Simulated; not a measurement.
Task: Valence configurations of No2+ (all share [Rn]). All-electron calculation, Dirac Kohn-Sham, LDA (Slater exchange, Perdew-Wang correlation), spin-unpolarised, spherical densities, point nucleus; open shells are shared between the two j in proportion to 2j + 1. Program: a radial shooting solver on a logarithmic mesh with Libxc functionals. Order these by energy: 5f11 7s1.5 7p1.5; 5f11 6d1 7p2; 5f12 7s0.5 7p1.5; 5f12 7p2; 5f14; 5f13 7p1; 5f12 6d2; 5f13.5 6d0.5; 5f10.5 6d1 7s0.5 7p2; 5f11 7p3.

Result: From the lowest, in eV above it: 5f14 0.000; 5f13.5 6d0.5 4.253; 5f13 7p1 13.219; 5f12 6d2 21.930; 5f12 7s0.5 7p1.5 29.033; 5f12 7p2 32.732; 5f11 7s1.5 7p1.5 46.911; 5f11 6d1 7p2 50.974; 5f11 7p3 59.192; 5f10.5 6d1 7s0.5 7p2 61.611. NIST lists [Rn] 5f14 as the ground configuration; this level of theory agrees among the configurations tried. The energies are those of spherical spin-averaged densities, not of single terms.

Timing: 10 timed runs behind this took 0.24 to 0.27 s of wall time each (median 0.26 s), on one thread (processor not recorded).
